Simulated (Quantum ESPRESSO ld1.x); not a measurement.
The run below uses ld1.x (Quantum ESPRESSO 7.5).

```
 &input
    atom='Sm',
    iswitch=1,
    rel=1,
    dft='PW91',
    config='[Xe] 4f6 6s2',
    verbosity='high',
    prefix='ld1',
    max_out_wfc=37,
    file_charge='ld1.rho',
 /
```

Command: `OMP_NUM_THREADS=1 ld1.x < ld1.in > ld1.out`

Standard output:

```
     Program LD1 v.7.5 starts

     --------------------------- All-electron run ----------------------------

     scalar relativistic calculation

     atomic number is 62.00
     dft =PW91   lsd =0 sic =0 latt =0  beta=0.20 tr2=1.0E-14
     Exchange-correlation= PW91
                           (   1   4   2   2   0   0   0)
     mesh =2093 r(mesh) = 100.37023 a.u. xmin = -8.00 dx = 0.00800
     1 Ry =  13.60569312 eV, c = 137.03599908

     n l     nl                  e(Ry)          e(Ha)          e(eV)
     1 0     1S 1( 2.00)   -3431.276033712   -1715.638016856 -46684.8887350
     2 0     2S 1( 2.00)    -560.707906373    -280.353953187  -7628.8197058
     2 1     2P 1( 6.00)    -500.172886524    -250.086443262  -6805.1988025
     3 0     3S 1( 2.00)    -122.845366702     -61.422683351  -1671.3963609
     3 1     3P 1( 6.00)    -103.924396023     -51.962198011  -1413.9634403
     4 0     4S 1( 2.00)     -24.406998867     -12.203499433   -332.0741366
     4 1     4P 1( 6.00)     -18.189633710      -9.094816855   -247.4825743
     3 2     3D 1(10.00)     -78.310451414     -39.155225707  -1065.4679703
     5 0     5S 1( 2.00)      -3.183944270      -1.591972135    -43.3197687
     5 1     5P 1( 6.00)      -1.710341601      -0.855170801    -23.2703830
     4 2     4D 1(10.00)      -9.469233556      -4.734616778   -128.8354859
     4 3     4F 1( 6.00)      -0.185612696      -0.092806348     -2.5253894
     6 0     6S 1( 2.00)      -0.265908246      -0.132954123     -3.6178660

     final scf error:  9.9E-15 reached in  35 iterations

     Etot =  -20856.923545 Ry,  -10428.461772 Ha, -283772.901238 eV

     Ekin =   22296.291152 Ry,   11148.145576 Ha,  303356.495192 eV
     Encl =  -50773.420216 Ry,  -25386.710108 Ha, -690807.574265 eV
     Eh   =    8093.217528 Ry,    4046.608764 Ha,  110113.834067 eV
     Exc  =    -473.012009 Ry,    -236.506004 Ha,   -6435.656232 eV

     normalization and overlap integrals

     s(1S/1S) =  1.000000  <r> =   0.0227  <r2> =    0.0007  r(max) =   0.0145
     s(1S/2S) = -0.021350
     s(1S/3S) = -0.009218
     s(1S/4S) = -0.004413
     s(1S/5S) = -0.001791
     s(1S/6S) = -0.000518
     s(2S/2S) =  1.000000  <r> =   0.0970  <r2> =    0.0111  r(max) =   0.0818
     s(2S/3S) = -0.005771
     s(2S/4S) = -0.002646
     s(2S/5S) = -0.001064
     s(2S/6S) = -0.000308
     s(2P/2P) =  1.000000  <r> =   0.0855  <r2> =    0.0089  r(max) =   0.0665
     s(2P/3P) = -0.004659
     s(2P/4P) = -0.002019
     s(2P/5P) = -0.000720
     s(3S/3S) =  1.000000  <r> =   0.2549  <r2> =    0.0742  r(max) =   0.2334
     s(3S/4S) = -0.001855
     s(3S/5S) = -0.000724
     s(3S/6S) = -0.000208
     s(3P/3P) =  1.000000  <r> =   0.2533  <r2> =    0.0743  r(max) =   0.2297
     s(3P/4P) = -0.001582
     s(3P/5P) = -0.000548
     s(4S/4S) =  1.000000  <r> =   0.5791  <r2> =    0.3784  r(max) =   0.5406
     s(4S/5S) = -0.000487
     s(4S/6S) = -0.000139
     s(4P/4P) =  1.000000  <r> =   0.6132  <r2> =    0.4276  r(max) =   0.5626
     s(4P/5P) = -0.000372
     s(3D/3D) =  1.000000  <r> =   0.2310  <r2> =    0.0627  r(max) =   0.1880
     s(3D/4D) = -0.001131
     s(5S/5S) =  1.000000  <r> =   1.4095  <r2> =    2.2365  r(max) =   1.2622
     s(5S/6S) = -0.000072
     s(5P/5P) =  1.000000  <r> =   1.6611  <r2> =    3.1421  r(max) =   1.4346
     s(4D/4D) =  1.000000  <r> =   0.6706  <r2> =    0.5221  r(max) =   0.5856
     s(4F/4F) =  1.000001  <r> =   1.0189  <r2> =    1.4708  r(max) =   0.6144
     s(6S/6S) =  1.000000  <r> =   4.3114  <r2> =   21.1586  r(max) =   3.6578

     ------------------------ End of All-electron run ------------------------
```

Run on one thread of a shared host, so times are rough (Intel(R) Xeon(R) Processor @ 2.60GHz): 0.64 s of CPU time, 1.8 s wall, 35 iterations on 2093 mesh points.
